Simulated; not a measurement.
Program: an electronic-structure code. Geometries: PBE0-D4/def2-TZVP. ΔE: electronic, gas phase. CCSD(T)/CBS adds triple-zeta CCSD(T) − MP2 to the extrapolated MP2 energy (def2 sets, frozen cores). Functionals use def2-TZVPP. B3LYP here is the variant with VWN-RPA as its local correlation; programs differ in this. For Ge outer-core shells are correlated without core-valence functions, which leaves a few kJ/mol of doubt a bond. Scalar relativity is left out up to krypton. Each species was taken in one conformer, which may not be the lowest.

Reaction (ligand exchange at a Ge–C bond): `FC[CH2][GeH2][F]` + `OC(F)(F)F` → `[F][GeH2][O]C(F)(F)F` + `CCF`

`FC[CH2][GeH2][F]`:

Z-matrix (Å, degrees):
```
C
C 1 1.506
F 1 1.386 2 110.1
H 1 1.095 2 111.7 3 -118.9
H 1 1.093 2 111.4 3 119.2
Ge 2 1.948 1 112.6 3 179.7
H 2 1.093 1 110.3 3 -59.9
H 2 1.094 1 110.3 3 59.0
F 6 1.747 2 105.9 1 58.2
H 6 1.537 2 113.4 1 -57.0
H 6 1.535 2 112.7 1 173.9
```

`OC(F)(F)F`:

```xyz
6

O     0.423   -0.419    0.914
C    -0.185   -0.066   -0.228
F    -0.968    1.010   -0.074
F    -0.930   -1.075   -0.636
F     0.691    0.237   -1.196
H     0.970    0.313    1.219
```

`[F][GeH2][O]C(F)(F)F`:

```xyz
9

F    -1.769    0.375   -1.382
Ge   -1.166    0.799    0.177
O     0.606    0.533    0.119
C     1.192   -0.645   -0.068
F     2.337   -0.699    0.606
F     0.426   -1.672    0.352
F     1.468   -0.868   -1.354
H    -1.279    2.307    0.355
H    -1.815   -0.131    1.196
```

`CCF`:

```xyz
8

C    -0.619   -0.440   -0.127
C     0.562    0.469    0.077
F     1.469   -0.117    0.947
H    -1.331    0.025   -0.814
H    -1.128   -0.632    0.819
H    -0.303   -1.394   -0.554
H     0.262    1.426    0.514
H     1.088    0.662   -0.862
```

| level | ΔE (kJ/mol) | difference from CCSD(T)/CBS |
| --- | --- | --- |
| PBE-D4 | -46.0 | 3.0 |
| r2SCAN-D4 | -53.9 | -4.9 |
| PBE0-D4 | -46.6 | 2.4 |
| B3LYP-D4 | -56.5 | -7.5 |
| ωB97X-V | -55.3 | -6.3 |
| ωB97M-V | -52.9 | -3.9 |
| B2PLYP | -56.7 | -7.7 |
| PBE | -46.0 | 3.0 |
| r2SCAN | -53.9 | -4.9 |
| PBE0 | -46.6 | 2.4 |
| B3LYP | -56.5 | -7.5 |
| HF/def2-TZVPP | -68.3 | -19.3 |
| MP2/def2-TZVPP | -51.7 | -2.7 |
| SCS-MP2/def2-TZVPP | -56.4 | -7.4 |
| CCSD/def2-TZVPP | -53.3 | -4.3 |
| CCSD(T)/def2-TZVPP | -52.3 | -3.3 |
| HF/def2-QZVPP | -70.2 | -21.2 |
| MP2/def2-QZVPP | -50.5 | -1.5 |
| SCS-MP2/def2-QZVPP | -55.3 | -6.3 |
| HF/CBS(def2) | -70.5 | -21.5 |
| MP2/CBS(def2) | -48.4 | 0.6 |
| CCSD/CBS(def2) | -50.0 | -1.0 |
| CCSD(T)/CBS | -49.0 | 0 |

Largest T1 diagnostic among the species: 0.012.

In def2-TZVPP, CCSD(T) changes the Hartree–Fock value by +15.9 kJ/mol (the triples alone add +1.0 kJ/mol) and MP2 changes it by +16.6 kJ/mol.

CCSD(T)/CBS has its own doubt, a few kJ/mol and more with outer-core shells, so smaller differences from it don't rank the levels.

Wall times of runs on species here (6 to 11 atoms): PBE-D4/def2-TZVPP single point (4 runs), 1.4 to 6 s each on 2 to 4 threads; B3LYP-D4/def2-TZVPP single point (4 runs), 2 to 14 s each on 2 to 4 threads; B97M-V/def2-TZVPP single point (2 runs), 3.9 to 5.5 s each on 2 threads; wB97M-V/def2-TZVPP single point (4 runs), 5.5 to 25 s each on 2 to 4 threads; PBE0-D4/def2-TZVP relaxation (4 runs), 9.5 to 49 s each on 2 to 4 threads, plus one NVIDIA H100 GPU for one of the runs; PBE0-D4/def2-TZVP vibrational analysis (2 runs), 30 to 60 s each on 2 threads. They ran on AMD EPYC 7R13 or Arm Neoverse V1 (where recorded). Some hosts and some GPUs were shared with other jobs. The program was a development build.
